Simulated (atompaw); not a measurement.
carbon: PAW (atompaw) pseudisation with PBE, scalar-relativistic reference atom.

atompaw 4.2.0.5 input, output lines left out:

```
C 6
GGA-PBE scalarrelativistic loggrid 1500 logderivrange -3 5 201
2 2 0 0 0 0
2 0 1.75
2 1 2.25
0 0 0
c
v
v
2
1.95 1.45 1.75 1.40
y
-0.7
n
y
0.55
n
y
0.05
n
custom rrkj gramschmidtortho besselshape
bessel
1.95
1.00
1.75
1.95
1.95
```

All-electron outer shells of the reference configuration (PBE, scalar-relativistic, ld1.x):

```json
{"shell": "1s", "level (eV)": "-273.63", "outermost node (bohr)": "–", "outermost maximum (bohr)": "0.17"}
{"shell": "2s", "level (eV)": "-13.87", "outermost node (bohr)": "0.38", "outermost maximum (bohr)": "1.22"}
{"shell": "2p", "level (eV)": "-5.40", "outermost node (bohr)": "–", "outermost maximum (bohr)": "1.20"}
```

Question: Is a potential produced?

Answer: No. atompaw 4.2.0.5 stopped with "atompaw: The overlap operator has at least one negative eigenvalue!": the overlap operator built from these waves and projectors is not positive definite.

The atompaw run behind this lasted 1.1 s of wall time on one thread (processor not recorded).
